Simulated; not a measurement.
Isolated molecules relaxed with PBE0-D4/def2-TZVP; ΔE leaves out vibrations. CCSD(T)/CBS is the MP2 limit (def2-TZVPP, def2-QZVPP) plus CCSD(T) − MP2 in def2-TZVPP, frozen cores. DFT in def2-TZVPP. Each species was taken in one conformer, which may not be the lowest. Close contacts that the SMILES don't draw, and that count in the energies: H···Si 1.62 Å in `C[SiH2]C1[SiH2][SiH2]1`.

Consider the formal exchange of groups at the Si–C bond: `C[SiH2]C1[SiH2][SiH2]1` + `Cl[SiH2]Cl` → `C[SiH2][SiH](Cl)Cl` + `C1[SiH2][SiH2]1`.

| level | ΔE (kcal/mol) |
| --- | --- |
| ωB97X-V | -7.3 |
| PBE | -8.1 |
| PBE0 | -7.9 |
| CCSD/def2-TZVPP | -3.9 |

Problem. What does CCSD(T)/CBS give? (Estimate.)

Solution. The calculation gave: -4.0 kcal/mol. The listed levels differ from it by -3.3, -4.1, -3.9, 0.1 kcal/mol.

Largest T1 diagnostic among the species: 0.014.

In def2-TZVPP, CCSD(T) changes the Hartree–Fock value by +4.1 kcal/mol (the triples alone add +0.5 kcal/mol) and MP2 changes it by +5.0 kcal/mol. The D4 term adds +2.1 kcal/mol with B3LYP and +1.1 kcal/mol with PBE0; it sums over pairs of atoms, weighted by their polarisabilities, and B3LYP, whose exchange is more repulsive, gets the larger term.

B3LYP here is the variant with VWN-RPA as its local correlation; programs differ in this.

CCSD(T)/CBS has its own doubt, a few kJ/mol and more with outer-core shells, so smaller differences from it don't rank the levels.

Wall times of runs on species here (5 to 15 atoms): PBE0-D4/def2-TZVPP single point (4 runs), 2.1 to 3 s each on 2 to 4 threads, plus one NVIDIA H100 GPU for one of the runs; PBE0-D4/def2-TZVP vibrational analysis (3 runs), 25 s to 1.8 min each on 2 to 4 threads. They ran on AMD EPYC 7B13 or AMD EPYC 7R13 (where recorded). Some hosts and some GPUs were shared, so the times are rough. The program was a development build.
